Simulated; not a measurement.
The same redistribution along the group Sc, Y.

Isolated molecules relaxed with PBE0-D4/def2-TZVP; ΔE leaves out vibrations. CCSD(T)/CBS adds triple-zeta CCSD(T) − MP2 to the extrapolated MP2 energy (def2 sets, frozen cores). DFT in def2-TZVPP. def2 core potentials past Kr. For As, Sc, Y outer-core shells are correlated without core-valence functions, which leaves a few kJ/mol of doubt a bond. Scalar relativity is left out up to krypton. One conformer a species, not always the lowest.

```csv
reaction,CCSD(T)/CBS(def2) (kJ/mol)
`[NH2][Sc]([Cl])[Cl]` + `CN[AsH]O` → `[OH][Sc]([Cl])[Cl]` + `CN[AsH]N`,?
`[NH2][Y]([Cl])[Cl]` + `CN[AsH]O` → `[OH][Y]([Cl])[Cl]` + `CN[AsH]N`,-41
```

Fill in the missing values. (Estimate.)

Computed: `[NH2][Sc]([Cl])[Cl]` + `CN[AsH]O` → `[OH][Sc]([Cl])[Cl]` + `CN[AsH]N`: -32.9 kJ/mol.

Largest T1 diagnostic: 0.015, for `[OH][Sc]([Cl])[Cl]`.

Wall times of runs on species here: CCSD(T)/def2-TZVPP single point (6 runs), 16 s to 3.7 min each. They ran on 2 to 4 threads of Arm Neoverse N1 or Arm Neoverse V1 (where recorded). Some shared hosts; development build.
